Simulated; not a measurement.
The numbers below are computed, except where a source is named.
Problem. Rn3+, configuration [Hg] 6p2 6f1 (not the ground configuration). Level of theory: scalar-relativistic Kohn-Sham, PBE, spin-polarised, spherical densities, finite nucleus; open shells are filled with parallel spins first (spin-orbit coupling, left out, can overturn this in heavy ions); Fermi nuclear charge, rms radius 5.6915 fm (a radial shooting solver on a logarithmic mesh with Libxc functionals). Some entries of the table are withheld. Estimate them.

orbital,occ.,eigenvalue (eV),<1/r> (bohr^-1),<r^2> (bohr^2)
1s up,1,-98590.35,109.2,0.0003153
1s down,1,-98590.29,109.2,0.0003153
2s up,1,-17986.11,25.70,0.004753
2s down,1,-17986.09,25.70,0.004753
2p up,3,-15264.10,22.18,0.004119
2p down,3,-15264.06,22.18,0.004119
3s up,1,-4439.964,9.515,0.03048
3s down,1,-4439.921,9.515,0.03048
3p up,3,-3669.831,8.506,0.03196
3p down,3,-3669.783,8.506,0.03196
3d up,5,-2930.160,7.949,0.02651
3d down,5,-2930.117,7.949,0.02651
4s up,1,-1087.302,4.123,0.1435
4s down,1,-1087.237,4.123,0.1435
4p up,3,-835.0124,3.680,0.1654
4p down,3,-834.9449,3.680,0.1654
4d up,5,-557.2880,3.318,0.1831
4d down,5,-557.2127,3.318,0.1831
4f up,7,-254.6020,2.952,0.1961
4f down,7,-254.5165,2.952,0.1961
5s up,1,-239.1006,1.791,0.6609
5s down,1,-238.9022,1.791,0.6606
5p up,3,-165.3984,1.544,0.8505
5p down,3,-165.1784,1.545,0.8485
5d up,5,-83.6750,(1),(2)
5d down,5,-83.2256,(3),(4)
6s up,1,-57.0014,0.7389,3.418
6s down,1,-55.2162,0.7458,3.387
6p up,2,(5),0.6086,4.897
6p down,0,(6),0.6080,4.944
6f up,1,-10.3463,0.2465,34.01

Solution. 
(1) 5d up <1/r> (bohr^-1): 1.227
(2) 5d up <r^2> (bohr^2): 1.304
(3) 5d down <1/r> (bohr^-1): 1.233
(4) 5d down <r^2> (bohr^2): 1.288
(5) 6p up eigenvalue (eV): -40.0750
(6) 6p down eigenvalue (eV): -38.0917

The run behind this needed 0.34 s on one thread (processor not recorded).
